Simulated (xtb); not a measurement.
F₃Zr, charge +2, doublet, geometry from GFN2-xTB of the parent state (such geometries of metal compounds can be far from the true shape) (the multiplicity is a formal guess).

The xtb input:
```
$ xtb mol.xyz --gfn 1 --chrg 2 --uhf 1 --json

# file mol.xyz
4

Zr     0.02000427     0.26414978     0.08294750
F      1.66513418    -0.48457307    -0.23468234
F     -0.80901794    -0.79026402     1.33548922
F     -0.94502410     0.10083807    -1.46946243
```

**Question.** Estimate the total energy that xtb 6.7.1 with GFN1-xTB returns for this input.

**Answer.** -15.6004 Eh

**Question.** Estimate the partial charges in atom order that GFN1-xTB returns for this input.

**Answer.** Zr1 2.21, F2 -0.07, F3 -0.07, F4 -0.07
